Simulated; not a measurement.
Born–Oppenheimer molecular dynamics of C2H8FIn (12 atoms, charge 0, multiplicity 1). It starts at the highest image of a converged band, a first-order saddle point between two minima.

Computed with an electronic-structure code, UKS PBE0-D4/def2-mTZVP.

```json
{"ensemble": "NVE (velocity Verlet)", "time step": "0.5 fs", "steps asked": "200", "starting velocities drawn for": "100 K", "seed": "5338"}
```

First frame:

```xyz
12
Properties=species:S:1:pos:R:3
In -0.002 0.040 0.040
H 1.327 0.640 1.448
C 0.206 1.388 -1.604
C -1.363 -1.289 1.011
H 1.845 -0.108 0.997
F 2.014 -0.983 0.207
H -0.486 1.150 -2.412
H 1.228 1.324 -1.978
H 0.021 2.413 -1.280
H -1.964 -0.752 1.747
H -0.790 -2.060 1.526
H -2.037 -1.762 0.297
```

Question: What does the run give?

Answer: All steps were run.

```yaml
steps_done: 200
time_covered: 100 fs
mean_temperature_over_the_second_half: 556 K
spread_of_the_potential_energy_over_the_second_half: 8.9 meV per atom
mean_potential_energy_of_the_second_half_above_the_start: -49.1 meV per atom
```

The conserved energy stayed within 0.054 meV per atom of its start (net change 0.01 meV per atom), so the integration is sound. The kinetic energy rose, since the run started high on the potential surface and went downhill. It ends in pieces (C2H6FIn + H2), so much of that is their flight and rotation, not heat. A run of 0.1 ps of so small a system gives no equilibrium averages. The orbitals were unrestricted but ended closed-shell.

Question: What happens to the structure?

Answer: Between its relaxed ends the band would form In1–F6, H2–H5 and break In1–H2, H5–F6. These pairs go: In1–F6 2.27 → 2.00 Å, H2–H5 1.02 → 0.73 Å, In1–H2 2.03 → 7.11 Å, H5–F6 1.19 → 7.43 Å. In the last frame they stand as after the step (other bonds may differ from the relaxed reactants and products). Also parted: In1–H5 2.09 → 7.15 Å. It ends as C2H6FIn + H2. Pairs count as bonded within 1.25 times the sum of covalent radii (0.12 Å more for H–H). This is one draw of velocities; another would differ in detail.

Question: How do temperature and energy run in time?

Answer: 
| time (fs) | T (K) | potential energy less start (eV) | conserved less start (meV/atom) |
| --- | --- | --- | --- |
| 0 | 100 | 0.000 | 0.00 |
| 3 | 73 | 0.036 | 0.03 |
| 6 | 61 | 0.051 | 0.02 |
| 9 | 69 | 0.041 | 0.03 |
| 12 | 117 | -0.022 | 0.02 |
| 15 | 193 | -0.121 | 0.02 |
| 18 | 295 | -0.252 | 0.03 |
| 21 | 418 | -0.411 | -0.01 |
| 24 | 495 | -0.510 | 0.03 |
| 27 | 570 | -0.608 | 0.01 |
| 30 | 625 | -0.678 | 0.01 |
| 33 | 678 | -0.748 | 0.00 |
| 36 | 696 | -0.770 | 0.01 |
| 39 | 664 | -0.728 | 0.03 |
| 42 | 614 | -0.664 | 0.00 |
| 45 | 522 | -0.546 | 0.02 |
| 48 | 465 | -0.472 | 0.01 |
| 51 | 461 | -0.466 | 0.04 |
| 54 | 545 | -0.574 | 0.02 |
| 57 | 632 | -0.687 | 0.00 |
| 60 | 675 | -0.744 | 0.00 |
| 63 | 689 | -0.761 | -0.01 |
| 66 | 654 | -0.715 | 0.03 |
| 69 | 607 | -0.655 | 0.01 |
| 72 | 527 | -0.552 | 0.03 |
| 75 | 480 | -0.491 | 0.01 |
| 78 | 453 | -0.456 | 0.02 |
| 81 | 441 | -0.440 | 0.04 |
| 84 | 455 | -0.458 | 0.02 |
| 87 | 477 | -0.487 | 0.03 |
| 90 | 531 | -0.557 | 0.00 |
| 93 | 566 | -0.602 | 0.03 |
| 96 | 612 | -0.662 | 0.02 |
| 99 | 643 | -0.701 | 0.02 |

The run took 16 min on 4 threads of Arm Neoverse N1, on a shared host, peak memory 0.39 GiB.
